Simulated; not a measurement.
`CC[Si](O)(F)F` → `CC[Si]F` + `OF` at 500 K and 1 bar (silylene formation by 1,1-elimination).

Computed with an electronic-structure code on PBE0-D4/def2-TZVP structures; ΔE is electronic, products minus reactants. CCSD(T)/CBS is the MP2 limit (def2-TZVPP, def2-QZVPP) plus CCSD(T) − MP2 in def2-TZVPP, frozen cores. This one scheme is used for every species. Each species was taken in one conformer, which may not be the lowest.

```json
{"species": "`CC[Si](O)(F)F`", "CCSD(T)/CBS energy (Eh)": "-643.77545", "H − E (kJ/mol)": "280.0", "S (J/(mol·K))": "440.8"}
{"species": "`CC[Si]F`", "CCSD(T)/CBS energy (Eh)": "-468.00242", "H − E (kJ/mol)": "212.7", "S (J/(mol·K))": "373.8"}
{"species": "`OF`", "CCSD(T)/CBS energy (Eh)": "-175.42775", "H − E (kJ/mol)": "54.9", "S (J/(mol·K))": "245.3"}
```

H − E and S are ideal-gas, rigid-rotor, harmonic terms from PBE0-D4/def2-TZVP, for one conformer and one mirror image of each species. 1 Eh = 2625.50 kJ/mol, R = 8.31446 J/(mol·K).

Problem. By hand: ΔE, ΔH, ΔS and ΔG.

Solution. ΔE = (-468.00242) + (-175.42775) − (-643.77545) = 0.34528 Eh = 906.5 kJ/mol. Δ(H − E) = 212.7 + 54.9 − 280.0 = -12.4, so ΔH = 894.1 kJ/mol. ΔS = 373.8 + 245.3 − 440.8 = 178.3 J/(mol·K). ΔG = 894.1 − 500 × (178.3)/1000 = 805.0 kJ/mol.

Problem. By hand: the equilibrium constant, and the temperature at which ΔG would vanish if ΔH and ΔS stayed fixed.

Solution. log₁₀ K = −ΔG/(RT ln 10) = -84.1. ΔG = 0 at ΔH/ΔS = 5015 K, far beyond where these terms or the molecules hold.

The number of gas molecules changes by +1, which sets the sign of ΔS. A doubt of 5 kJ/mol in ΔE shifts log₁₀ K by 0.5 here. Other conformers and mirror images would add mixing entropy, several J/(mol·K) or more a flexible species. Modes under 60 cm⁻¹, often nearly free rotors, make the harmonic entropy too high. These are equilibria of isolated gas molecules and say nothing of rates. Largest T1 diagnostic: 0.013 (customary marks: 0.02 for closed shells, 0.045 for open ones).

Wall-clock times of runs on species here (3 to 12 atoms): PBE0-D4/def2-TZVPP single point (3 runs), 0.3 to 3.4 s each on 2 to 4 threads; CCSD(T)/def2-QZVPP single point, 5 s on 2 threads; PBE0-D4/def2-TZVP relaxation (3 runs), 2.3 to 30 s each on 2 to 4 threads; MP2/def2-QZVPP single point (2 runs), 15 to 25 s each on 2 to 4 threads; CCSD(T)/def2-TZVPP single point (3 runs), 1 s to 6 min each on 2 to 4 threads; PBE0-D4/def2-TZVP vibrational analysis (3 runs), 3.3 s to 3.2 min each on 2 to 4 threads. They ran on AMD EPYC 7R13 or Arm Neoverse V2 (where recorded). Some hosts were shared, and the program was a development build.
